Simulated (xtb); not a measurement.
xtb was given this input:
```
$ xtb mol.xyz --gfn 1 --chrg 1 --alpb acetonitrile --json

# file mol.xyz
4

I     -2.09450792    -0.20477905     0.01661732
Si    -0.02314993     1.01325078    -0.01259725
I      2.10168311    -0.10927252    -0.01271287
H     -0.05618633     2.45922260    -0.03057432
```

**Question.** What partial charges in atom order does GFN1-xTB with ALPB(acetonitrile) run with xtb give?

**Answer.** I1 0.22, Si2 0.56, I3 0.22, H4 0.00

**Question.** What is the computed HOMO-LUMO gap (GFN1-xTB with ALPB(acetonitrile))?

**Answer.** 4.48 eV
